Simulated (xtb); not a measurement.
Br₄Si, charge +2, triplet, at a GFN2-xTB geometry of the parent state (a state made from the parent by changing its charge; the spin is typed, not shown lowest); xtb with GFN2-xTB.

Input for xtb:
```
$ xtb mol.xyz --gfn 2 --chrg 2 --uhf 2 --json

# file mol.xyz
5

Br    -1.18518439    -1.48795623    -1.16312035
Si     0.00000000     0.00000000    -0.00000000
Br    -1.11591421     1.92799319     0.09540675
Br     1.96640642     0.32802890    -0.99858277
Br     0.33469218    -0.76806587     2.06629637
```

It wrote (shortened):

```
   ID    Z sym.   atoms
    1   35 Br     1, 3-5
    2   14 Si     2

           -------------------------------------------------
          |                Calculation Setup                |
           -------------------------------------------------

           -------------------------------------------------
          |                 G F N 2 - x T B                 |
           -------------------------------------------------

          ...................................................
          :                      SETUP                      :
          :.................................................:
          :  # basis functions                  50          :
          :  # atomic orbitals                  45          :
          :  # shells                           15          :
          :  # electrons                        30          :
          :  max. iterations                   250          :
          :  Hamiltonian                  GFN2-xTB          :
          :  restarted?                      false          :
          :  GBSA solvation                  false          :
          :  PC potential                    false          :
          :  electronic temp.          300.0000000     K    :
          :  accuracy                    1.0000000          :
          :  -> integral cutoff          0.2500000E+02      :
          :  -> integral neglect         0.1000000E-07      :
          :  -> SCF convergence          0.1000000E-05 Eh   :
          :  -> wf. convergence          0.1000000E-03 e    :
          :  Broyden damping             0.4000000          :
          :  net charge                          2          :
          :  unpaired electrons                  2          :
          ...................................................

 iter      E             dE          RMSdq      gap      omega  full diag
   1    -16.5438781 -0.165439E+02  0.841E+00    6.62       0.0  T
   2    -16.3989057  0.144972E+00  0.878E+00    4.77       1.0  T
   3    -16.8783181 -0.479412E+00  0.315E+00    6.27       1.0  T
   4    -16.8788578 -0.539665E-03  0.284E+00    5.62       1.0  T
   5    -16.9077760 -0.289183E-01  0.174E+00    5.85       1.0  T
   6    -16.9242773 -0.165013E-01  0.366E-01    6.21       1.0  T
   7    -16.9242037  0.735633E-04  0.332E-01    6.21       1.0  T
   8    -16.9240181  0.185678E-03  0.396E-01    6.21       1.0  T
   9    -16.9246460 -0.627986E-03  0.116E-01    6.21       1.0  T
  10    -16.9246542 -0.815315E-05  0.109E-01    6.21       1.0  T
  11    -16.9247126 -0.584222E-04  0.344E-02    6.20       1.3  T
  12    -16.9247196 -0.699176E-05  0.885E-03    6.20       5.1  T
  13    -16.9247198 -0.150318E-06  0.660E-03    6.20       6.8  T
  14    -16.9247199 -0.192044E-06  0.373E-03    6.20      12.0  T
  15    -16.9247200 -0.652964E-07  0.183E-03    6.20      24.4  T
  16    -16.9247200 -0.168470E-07  0.464E-04    6.20      96.5  T
  17    -16.9247200 -0.104779E-08  0.709E-05    6.20     631.1  T

   *** convergence criteria satisfied after 17 iterations ***

 transition dipole moment (au) for excitation:          15          16
     X       Y       Z
  -0.4535   0.9182  -0.5835  total (au/Debye):    1.179   2.996
 dE (eV)             :    0.000
 oscillator strength :  0.81563E-08

         :::::::::::::::::::::::::::::::::::::::::::::::::::::
         ::                     SUMMARY                     ::
         :::::::::::::::::::::::::::::::::::::::::::::::::::::
         :: total energy             -16.897415392138 Eh    ::
         :: gradient norm              0.018881854863 Eh/a0 ::
         :: HOMO-LUMO gap              6.203272528277 eV    ::
         ::.................................................::
         :: SCC energy               -16.924716366416 Eh    ::
         :: -> isotropic ES            0.421553707735 Eh    ::
         :: -> anisotropic ES          0.010256080359 Eh    ::
         :: -> anisotropic XC         -0.001328248835 Eh    ::
[...]
        10        2.0000           -0.8735019             -23.7692
        11        1.9977           -0.8656135             -23.5545
        12        1.9977           -0.8656135             -23.5545
        13        1.9977           -0.8656135             -23.5545
        14        1.3356           -0.8591774             -23.3794
        15        1.3356           -0.8591774             -23.3794
        16        1.3356           -0.8591774             -23.3794 (HOMO)
        17                         -0.6312113             -17.1761 (LUMO)
        18                         -0.6310291             -17.1712
        19                         -0.6310291             -17.1712
        20                         -0.6310291             -17.1712
        21                         -0.4774498             -12.9921
        22                         -0.4774498             -12.9921
        23                         -0.4313512             -11.7377
        24                         -0.4313512             -11.7377
        25                         -0.4313512             -11.7377
        26                         -0.3936021             -10.7105
        27                         -0.3936021             -10.7105
       ...                                ...                  ...
        45                          0.7434763              20.2310
      -------------------------------------------------------------
                  HL-Gap            0.2279661 Eh            6.2033 eV
             Fermi-level           -0.8025103 Eh          -21.8374 eV

     #   Z          covCN         q      C6AA      α(0)
     1  35 Br       0.880     0.350   175.514    21.360
     2  14 Si       3.310     0.598   115.529    21.744
     3  35 Br       0.880     0.350   175.514    21.360
     4  35 Br       0.880     0.350   175.514    21.360
     5  35 Br       0.880     0.350   175.514    21.360

 Mol. C6AA /au·bohr⁶  :       4036.319332
 Mol. C8AA /au·bohr⁸  :     260644.590720
 Mol. α(0) /au        :        107.185233

Wiberg/Mayer (AO) data.
largest (>0.10) Wiberg bond orders for each atom

 ---------------------------------------------------------------------------
     #   Z sym  total        # sym  WBO       # sym  WBO       # sym  WBO
 ---------------------------------------------------------------------------
     1  35 Br   1.591 --     2 Si   1.076     4 Br   0.172     3 Br   0.172
                             5 Br   0.172
     2  14 Si   4.303 --     5 Br   1.076     3 Br   1.076     1 Br   1.076
                             4 Br   1.076
     3  35 Br   1.591 --     2 Si   1.076     4 Br   0.172     1 Br   0.172
                             5 Br   0.172
     4  35 Br   1.591 --     2 Si   1.076     1 Br   0.172     3 Br   0.172
                             5 Br   0.172
     5  35 Br   1.591 --     2 Si   1.076     4 Br   0.172     1 Br   0.172
                             3 Br   0.172
 ---------------------------------------------------------------------------

Topologies differ in total number of bonds
Writing topology from bond orders to xtbtopo.mol

molecular dipole:
                 x           y           z       tot (Debye)
 q only:       -0.000       0.000       0.000
   full:        0.000      -0.000      -0.000       0.000
molecular quadrupole (traceless):
                xx          xy          yy          xz          yz          zz
 q only:       -0.000      -0.000       0.000       0.000      -0.000       0.000
  q+dip:        0.000       0.000      -0.000      -0.000       0.000      -0.000
   full:        0.000       0.000      -0.000      -0.000       0.000      -0.000

           -------------------------------------------------
          | TOTAL ENERGY              -16.897415392138 Eh   |
          | GRADIENT NORM               0.018881854863 Eh/α |
          | HOMO-LUMO GAP               6.203272528277 eV   |
           -------------------------------------------------

normal termination of xtb
```
